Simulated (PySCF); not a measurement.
**Ti(C5H4Me)Br3: computed shieldings and shifts**

Ti(C5H4Me)Br3, C6H7Br3Ti, point group C1.

Geometry (Å), atoms numbered from 1 in this order:
```xyz
17

Ti   -0.2670   -0.4912   -1.3300
C     0.3349    0.5377    0.6754
C     1.1854    1.7626    0.6519
C    -1.0848    0.4936    0.6196
C    -1.4946   -0.8581    0.6057
C    -0.3314   -1.6671    0.6787
C     0.7892   -0.8100    0.7274
H     2.1577    1.5560    0.1841
H     1.3658    2.1243    1.6770
H     0.6970    2.5691    0.0871
H    -1.7406    1.3585    0.5449
H    -2.5170   -1.2183    0.5016
H    -0.3077   -2.7548    0.6474
H     1.8315   -1.1230    0.7472
Br    1.9310   -0.4937   -2.2070
Br   -1.2818    1.3583   -2.3927
Br   -1.2963   -2.3445   -2.3579
```

GIAO calculations in PySCF 2.14.0 with density-fitted response routines on the PBE0-D3(BJ)/def2-SVP structure: isolated species, non-relativistic, equivalent atoms averaged; basis pcSseg-1 (pcSseg-2 on Ti).

(1) Give the isotropic shieldings (ppm) with B3LYP, PBE, PBE0.

(2) And the chemical shifts, against references computed in the same way?

(3) Which part of the shielding of Br15/Br16/Br17 depends on the functional?

(4) What couplings does PBE/pcJ-1 (pcSseg-1 on Br, pcSseg-1 on Ti) (without the spin–dipole term) give?

Answers

(1) 
```tsv
atoms	environment	B3LYP	PBE	PBE0
Br15/Br16/Br17	bromine bonded to Ti	1031	1013	1125
Ti1	Ti bonded to 5 C, 3 Br	-840	-807	-749
C2	carbon bonded to 3 C, Ti	38.4	43.0	45.2
C4/C7	carbon bonded to 2 C, Ti, H	52.4	57.0	58.3
C5/C6	carbon bonded to 2 C, Ti, H	54.6	58.8	60.5
C3	carbon bonded to C, 3 H	158.3	157.9	163.7
H11/H14	hydrogen on a carbon bonded to 2 C, Ti	24.49	24.40	24.24
H12/H13	hydrogen on a carbon bonded to 2 C, Ti	24.80	24.64	24.56
H8/H9/H10	hydrogen on a carbon bonded to C	29.01	28.82	28.88
HOMO–LUMO gap (eV)	–	4.12	2.64	4.55
```

(2) 
| atoms | nucleus, reference | B3LYP | PBE | PBE0 |
| --- | --- | --- | --- | --- |
| Br15/Br16/Br17 | ⁷⁹Br, HBr | 1513 | 1539 | 1460 |
| Ti1 | ⁴⁹Ti, TiCl4 | -161 | -180 | -191 |
| C2 | ¹³C, TMS | 140.8 | 137.1 | 139.2 |
| C4/C7 | ¹³C, TMS | 126.9 | 123.1 | 126.1 |
| C5/C6 | ¹³C, TMS | 124.6 | 121.2 | 123.9 |
| C3 | ¹³C, TMS | 21.0 | 22.1 | 20.7 |
| H11/H14 | ¹H, TMS | 6.89 | 6.80 | 7.03 |
| H12/H13 | ¹H, TMS | 6.59 | 6.56 | 6.71 |
| H8/H9/H10 | ¹H, TMS | 2.37 | 2.38 | 2.39 |

(3) Diamagnetic: B3LYP 3126, PBE 3125, PBE0 3126 ppm; paramagnetic: B3LYP -2095, PBE -2112, PBE0 -2001 ppm. The diamagnetic part, set mainly by inner electrons, hardly moves; the paramagnetic part goes with low-lying magnetically allowed excitations and carries the spread.

(4) ¹J(C5,H12) = 173.7, ¹J(C4,H11) = 173.2, ¹J(C3,H8) = 124.5, ²J(H8,H9) = -14.0, ²J(C5,H11) = 6.6, ²J(C4,H12) = 6.5, ²J(C2,H11) = 6.0, ²J(C5,H13) = 5.6, ²J(C2,H8) = -4.5, ³J(C5,H14) = 8.8, ³J(C2,H12) = 8.4, ³J(C4,H14) = 7.6, ³J(C4,H13) = 7.5, ³J(C4,H8) = 4.2 Hz (averaged over equivalent pairs; isotopes ¹³C, ¹H).

Relativistic effects, spin–orbit coupling among them, are left out; they matter for Br and for the light atoms bonded to it. The averaged Br atoms aren't alike in the static structure (σ from 946 to 1076 ppm); the average presumes fast exchange among these sites.

Timing: 4 timed runs behind this (inputs of 17 atoms) took 86 s to 1.9 min of wall time each, on 2 threads of Intel Xeon at 2.6 GHz. For example: B3LYP/pcSseg-1 Ti:pcSseg-2 NMR shielding, 86 s; PBE/pcSseg-1 Ti:pcSseg-2 NMR shielding, 1.7 min; PBE0/pcSseg-1 Ti:pcSseg-2 NMR shielding, 1.9 min. This isn't a like-for-like benchmark. The hosts were shared, so the times are rough.
